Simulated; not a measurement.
Values are calculated unless marked as measured or tabulated.
Ionisation of Pu, [Rn] 5f6 7s2, to Pu+, [Rn] 5f6 7s1, under several functionals. Dirac Kohn-Sham, spin-unpolarised, spherical densities, finite nucleus; open shells fill j = l - 1/2 first; a radial shooting solver on a logarithmic mesh with Libxc functionals.

RPBE: E(Pu) (hartree) -29670.5324; Exc (hartree) -498.9327; IE (eV) 6.186; -e(HOMO) (eV) 2.064; <r> HOMO (bohr) 1.430; IE error (eV) +0.161
LDA (Slater exchange, Perdew-Zunger correlation): E(Pu) (hartree) -29655.1191; Exc (hartree) -483.3909; IE (eV) 6.545; -e(HOMO) (eV) 2.246; <r> HOMO (bohr) 1.433; IE error (eV) +0.519
LDA (Slater exchange, Perdew-Wang correlation): E(Pu) (hartree) -29655.1059; Exc (hartree) -483.3776; IE (eV) 6.539; -e(HOMO) (eV) 2.248; <r> HOMO (bohr) 1.433; IE error (eV) +0.513
B86b exchange with PBE correlation: E(Pu) (hartree) -29671.6066; Exc (hartree) -500.0154; IE (eV) 6.327; -e(HOMO) (eV) 2.098; <r> HOMO (bohr) 1.432; IE error (eV) +0.301
SOGGA: E(Pu) (hartree) -29661.8641; Exc (hartree) -490.1893; IE (eV) 6.213; -e(HOMO) (eV) 2.035; <r> HOMO (bohr) 1.432; IE error (eV) +0.188
exchange-only B88: E(Pu) (hartree) -29665.9612; Exc (hartree) -494.3040; IE (eV) 5.719; -e(HOMO) (eV) 1.154; <r> HOMO (bohr) 1.450; IE error (eV) -0.307
HCTH/407: E(Pu) (hartree) -29684.8653; Exc (hartree) -513.7262; IE (eV) 6.241; -e(HOMO) (eV) 2.551; <r> HOMO (bohr) 1.402; IE error (eV) +0.215
Wu-Cohen GGA: E(Pu) (hartree) -29668.0594; Exc (hartree) -496.4399; IE (eV) 6.313; -e(HOMO) (eV) 2.093; <r> HOMO (bohr) 1.433; IE error (eV) +0.287

NIST Atomic Spectra Database: 6.026 eV (measured). Closest: RPBE. The Delta-SCF values span 0.83 eV, the total energies 29.76 hartree. The highest occupied level is 5f5/2. Spin polarisation and multiplet splitting are left out, so open shells lie too high by an amount that depends on their filling.

Beside tabulated values, note that spin-unpolarised runs miss the spin-polarisation part of the exchange energy of open shells.

Time and hardware: 16 timed runs behind this took 0.25 to 0.32 s of wall time each (median 0.28 s), on one thread (processor not recorded).
